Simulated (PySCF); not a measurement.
C3H11OSi2 (doublet state).
Structure used (GFN2-xTB), in Å, numbered top down from 1:
```xyz
17
C3H11OSi2 angstrom
C      1.8823    0.2122    1.0886
Si     1.2355   -1.2504    0.0793
C     -0.1011   -0.5935   -1.1518
C     -1.2719   -0.0535   -0.4403
O     -2.1560   -0.9559    0.0983
Si    -1.5820    1.7191   -0.0140
H      2.3105    0.9770    0.4463
H      2.6497   -0.0979    1.7914
H      1.0785    0.6753    1.6537
H      2.3011   -1.8944   -0.6990
H      0.6039   -2.2601    0.9419
H     -0.3929   -1.4194   -1.8095
H      0.3418    0.1842   -1.7707
H     -1.9326   -1.8499   -0.1902
H     -2.9679    2.0764   -0.3364
H     -1.3759    2.0418    1.4107
H     -0.6300    2.5011   -0.8092
```

The hyperfine couplings belong to this conformer and change with its torsions.

Identity: `C[SiH2]C[C](O)[SiH3]` [radical].

Method used: UKS B3LYP, pcH-1 on C H O Si, non-relativistic, mean-field spin-orbit, GIAO (PySCF 2.14.0). Geometry: GFN2-xTB, one conformer, isolated molecule. A GFN2-xTB geometry isn't a minimum of the functional, and hyperfine couplings can be far from their values at a DFT geometry. No stability test was run, so a lower SCF solution isn't excluded.

The Mulliken spin populations are largest on C4 (+0.79), O5 (+0.12), C3 (-0.07) and Si2 (+0.06). C4 is the only atom above +0.15. The angles at C4 add up to 359.6°, so it is planar.

(1) List the C–H protons on four-coordinate carbons next to a three-coordinate spin centre, with their couplings and θ (C–H bond against the normal to the plane of the centre's neighbours, projected along the bond that joins the two).

Answers

(1) 
```tsv
β H	on	centre	θ (°)	cos²θ	a (G)
H12	C3	C4	50	0.42	+23.72
H13	C3	C4	69	0.13	+5.83
```

Couplings in gauss use g_iso = 2.0033.

Time and hardware: the PySCF run behind this (17 atoms in its input) took 1.7 min on one thread of Arm Neoverse V1, with a peak memory of 1 GiB. The host was shared with other jobs, which can slow a run.
